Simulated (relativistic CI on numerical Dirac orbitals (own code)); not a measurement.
**Ions with 32 electrons, Hg48+ to Pa59+**

Computed by Dirac-Coulomb-Breit CI, separate exchange-only KLI orbitals for each configuration, QED by a radiative potential, unscaled Slater integrals (own radial code, finite nucleus).

Configuration list (outside the closed core [Ar] 3d10): 4s²4p², 4s4p³, 4p⁴, 4s²4p4d, 4s²4d², 4s4p²4d, 4s²4p4f. Levels of other configurations are missing.

Energies above each ion's lowest level, in eV. Levels are followed by their leading LS label, which can pass from one level to another where the coupling changes.

```tsv
Ion	4s²4p² ³P0	4s²4p² ³P1	4s²4p² ¹D2	4s4p³ ³P°2	4s4p³ ³D°1
Hg48+	0	140.75	145.69	254.08	272.23
Tl49+	0	150.77	155.8	266.85	285.29
Pb50+	0	161.36	166.47	280.21	298.93
Bi51+	0	172.54	177.73	294.2	313.2
At53+	0	196.81	202.16	324.17	343.73
Rn54+	0	209.95	215.38	340.16	360
Fr55+	0	223.81	229.32	356.95	377.06
Ra56+	0	238.42	244.01	374.51	394.89
Ac57+	0	253.83	259.49	392.93	413.57
Th58+	0	270.05	275.78	412.13	433.03
Pa59+	0	287.15	292.96	432.33	453.49
```

The lowest level keeps the configuration 4s²4p² and J = 0 throughout.

Between Z = 88 and 91 the energy of 4s²4p² ³P1 follows a local power law Z^5.5. For orientation: electrostatic splittings inside a shell grow about linearly with the screened charge, excitations that change n as its square, and fine structure as its fourth power; written in Z itself the exponents are larger, since the screened charge grows faster in proportion.

Timing: 11 timed runs behind this took 0.45 to 0.47 s of wall time each (median 0.46 s), on one thread (processor not recorded).
